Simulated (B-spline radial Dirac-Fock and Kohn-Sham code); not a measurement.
Form factor and incoherent scattering function of Fm⁷⁴⁺

System: fermium as Fm⁷⁴⁺ in the configuration [Ar] 3d8.

Input file task.json (cfg lists n, l and occupation; rrms is the nuclear radius in fm):

```json
{"items": [{
  "Z": 100,
  "q": 74,
  "cfg": [[1, 0, 2], [2, 0, 2], [2, 1, 6], [3, 0, 2], [3, 1, 6], [3, 2, 8]],
  "A": 257,
  "rrms": 5.8852,
  "do": ["scatter"],
  "s": [0.0, 0.05, 0.1, 0.15, 0.2, 0.25, 0.3, 0.35, 0.4, 0.45, 0.5, 0.6, 0.7, 0.8, 0.9, 1.0, 1.1, 1.2, 1.4, 1.6, 1.8, 2.0, 2.5, 3.0, 3.5, 4.0, 5.0, 6.0],
  "pz": [0, 0.1, 0.2, 0.3, 0.4, 0.5, 0.6, 0.8, 1.0, 1.2, 1.4, 1.6, 1.8, 2.0, 2.5, 3.0, 4.0, 5.0, 7.0, 10.0, 15.0, 20.0, 30.0, 40.0, 60.0, 100.0],
  "hv_scatter": [2000, 5000, 10000, 17479.3, 20000, 30000, 50000, 100000]
}]}
```

Run with: `python xray_run.py task.json out`

Level of theory: Dirac-Fock orbitals of the configuration average with a finite nucleus; a B-spline atomic structure program. f₀ is the Fourier transform of the spherical electron density, S the Waller-Hartree incoherent function, and s = sin θ/λ. The electron scattering factor follows from the Mott-Bethe formula f_e = 0.023934 Å⁻¹·(Z − f₀)/s².

```tsv
s (Å⁻¹)	f₀	S	f_e (Å)
0	26.000	0.000	–
0.05	25.994	0.005	708.501
0.1	25.977	0.020	177.166
0.15	25.949	0.045	78.771
0.2	25.909	0.080	44.332
0.25	25.858	0.125	28.392
0.3	25.796	0.179	19.733
0.35	25.723	0.243	14.512
0.4	25.640	0.317	11.123
0.45	25.545	0.400	8.800
0.5	25.440	0.492	7.138
0.6	25.199	0.702	4.973
0.7	24.918	0.945	3.667
0.8	24.599	1.220	2.820
0.9	24.245	1.524	2.238
1	23.857	1.854	1.822
1.1	23.439	2.208	1.514
1.2	22.992	2.582	1.280
1.4	22.027	3.383	0.952
1.6	20.984	4.234	0.739
1.8	19.887	5.114	0.592
2	18.760	6.005	0.486
2.5	15.946	8.186	0.322
3	13.349	10.185	0.230
3.5	11.137	11.942	0.174
4	9.371	13.462	0.136
5	7.048	15.907	0.089
6	5.813	17.764	0.063
```

f₀ starts at the number of electrons, 26, and has fallen to half at s ≈ 3.08 Å⁻¹. The sum of ⟨r²⟩ over the electrons is 0.3085 bohr². For an ion f_e diverges as s goes to zero, because of the net charge.

Values without a named source are computed, but for edge energies of neutral atoms, which are taken from tables.
